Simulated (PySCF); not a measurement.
A survey of ¹⁹F NMR shifts

No relativistic terms, single conformer, no solvent model, rapidly exchanging positions averaged. Shieldings: GIAO PBE0/pcSseg-1; structure optimised with GFN2-xTB; PySCF 2.14.0 with density-fitted response routines.

Shieldings were converted by a linear fit to measured shifts: ¹⁹F (scatter 6.0 ppm rms, 7.0 ppm with the 5 outliers that the fit left out vs CFCl3, solution or neat liquid, with a term for F on sp3 carbon). A few per cent of atoms miss by over 2 rms, more outside the fitted compound classes.

Q: Give the ¹⁹F shifts of `F[C@@H]1S[C@@H]1CC[SiH3]`, `FC1C=CP(C2CC2)C=C1`.

A: 
```csv
compound,environment,δ (ppm)
F[C@@H]1S[C@@H]1CC[SiH3],fluorine on an sp3 carbon,-188.2
FC1C=CP(C2CC2)C=C1,fluorine on an sp3 carbon,-187.2
```

Q: Order these by ¹⁹F shift, lowest first.
A. N#CC(F)(F)F
B. C=C[SiH2]n1ccc(F)c1
C. C=CC[Si@H](Cl)/C(F)=C/[SiH3]
D. CS[Si@@H]1CC[C@H]1F

A: D (-189.6 ppm, fluorine on an sp3 carbon), B (-164.8 ppm, aryl fluorine), C (-81.0 ppm, vinylic fluorine), A (-52.3 ppm, fluorine of a CF3 group).

Run times: 6 timed runs behind this (PBE0/pcSseg-1 NMR shielding; inputs of 6 to 20 atoms) took 5 s to 2.8 min of wall time each (median 46 s), on one thread of Intel Xeon at 2.5 GHz (where recorded). Some hosts were shared with other jobs.
